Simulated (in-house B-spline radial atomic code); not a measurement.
Inner levels of hassium as electrons are removed. A shift is the extra binding of the orbital against the neutral atom ([Rn] 5f14 6d6 7s2). Computed with a radial B-spline atomic code at the basis-set limit: non-relativistic Hartree-Fock, average of the configuration, point nuclei.

This level leaves out relativity, spin-orbit splitting included, which matters for heavy ions.

```json
{"ion": "Hs86+", "configuration": "[Ar] 3d4", "shift of 2s (eV)": "7168.12", "shift of 1s (eV)": "7423", "shift of 3s (eV)": "6368.98", "radius of 2s (bohr)": "0.05775", "radius of 1s (bohr)": "0.013984", "radius of 3s (bohr)": "0.13626", "Σ<r²> (bohr²)": "0.23651", "change of density at nucleus (bohr⁻³)": "-4317.2"}
{"ion": "Hs87+", "configuration": "[Ar] 3d3", "shift of 2s (eV)": "7425.24", "shift of 1s (eV)": "7699.91", "shift of 3s (eV)": "6554.19", "radius of 2s (bohr)": "0.057708", "radius of 1s (bohr)": "0.013983", "radius of 3s (bohr)": "0.13581", "Σ<r²> (bohr²)": "0.22112", "change of density at nucleus (bohr⁻³)": "-3995.11"}
{"ion": "Hs88+", "configuration": "[Ar] 3d2", "shift of 2s (eV)": "7684.16", "shift of 1s (eV)": "7979.11", "shift of 3s (eV)": "6740.45", "radius of 2s (bohr)": "0.057666", "radius of 1s (bohr)": "0.013983", "radius of 3s (bohr)": "0.13536", "Σ<r²> (bohr²)": "0.20602", "change of density at nucleus (bohr⁻³)": "-3669.43"}
{"ion": "Hs89+", "configuration": "[Ar] 3d1", "shift of 2s (eV)": "7944.87", "shift of 1s (eV)": "8260.6", "shift of 3s (eV)": "6927.76", "radius of 2s (bohr)": "0.057623", "radius of 1s (bohr)": "0.013983", "radius of 3s (bohr)": "0.13492", "Σ<r²> (bohr²)": "0.19118", "change of density at nucleus (bohr⁻³)": "-3340.17"}
{"ion": "Hs90+", "configuration": "[Ne] 3s2 3p6", "shift of 2s (eV)": "8207.37", "shift of 1s (eV)": "8544.38", "shift of 3s (eV)": "7116.14", "radius of 2s (bohr)": "0.057579", "radius of 1s (bohr)": "0.013983", "radius of 3s (bohr)": "0.13448", "Σ<r²> (bohr²)": "0.17662", "change of density at nucleus (bohr⁻³)": "-3007.34"}
{"ion": "Hs91+", "configuration": "[Ne] 3s2 3p5", "shift of 2s (eV)": "8443.6", "shift of 1s (eV)": "8823.31", "shift of 3s (eV)": "7281.73", "radius of 2s (bohr)": "0.057537", "radius of 1s (bohr)": "0.013982", "radius of 3s (bohr)": "0.13416", "Σ<r²> (bohr²)": "0.15744", "change of density at nucleus (bohr⁻³)": "-2658.04"}
{"ion": "Hs92+", "configuration": "[Ne] 3s2 3p4", "shift of 2s (eV)": "8681.05", "shift of 1s (eV)": "9103.97", "shift of 3s (eV)": "7448.04", "radius of 2s (bohr)": "0.057495", "radius of 1s (bohr)": "0.013981", "radius of 3s (bohr)": "0.13383", "Σ<r²> (bohr²)": "0.13848", "change of density at nucleus (bohr⁻³)": "-2305.75"}
{"ion": "Hs93+", "configuration": "[Ne] 3s2 3p3", "shift of 2s (eV)": "8919.69", "shift of 1s (eV)": "9386.38", "shift of 3s (eV)": "7615.07", "radius of 2s (bohr)": "0.057452", "radius of 1s (bohr)": "0.01398", "radius of 3s (bohr)": "0.13351", "Σ<r²> (bohr²)": "0.11976", "change of density at nucleus (bohr⁻³)": "-1950.48"}
{"ion": "Hs94+", "configuration": "[Ne] 3s2 3p2", "shift of 2s (eV)": "9159.54", "shift of 1s (eV)": "9670.52", "shift of 3s (eV)": "7782.81", "radius of 2s (bohr)": "0.05741", "radius of 1s (bohr)": "0.013979", "radius of 3s (bohr)": "0.13319", "Σ<r²> (bohr²)": "0.10126", "change of density at nucleus (bohr⁻³)": "-1592.23"}
{"ion": "Hs95+", "configuration": "[Ne] 3s2 3p1", "shift of 2s (eV)": "9400.59", "shift of 1s (eV)": "9956.39", "shift of 3s (eV)": "7951.27", "radius of 2s (bohr)": "0.057366", "radius of 1s (bohr)": "0.013977", "radius of 3s (bohr)": "0.13287", "Σ<r²> (bohr²)": "0.082978", "change of density at nucleus (bohr⁻³)": "-1231"}
{"ion": "Hs96+", "configuration": "[Ne] 3s2", "shift of 2s (eV)": "9642.84", "shift of 1s (eV)": "10244", "shift of 3s (eV)": "8120.45", "radius of 2s (bohr)": "0.057323", "radius of 1s (bohr)": "0.013976", "radius of 3s (bohr)": "0.13256", "Σ<r²> (bohr²)": "0.064915", "change of density at nucleus (bohr⁻³)": "-866.77"}
```

Time and hardware: 12 timed runs behind this took 0.03 to 0.13 s of wall time each (median 0.04 s), on one thread (processor not recorded).
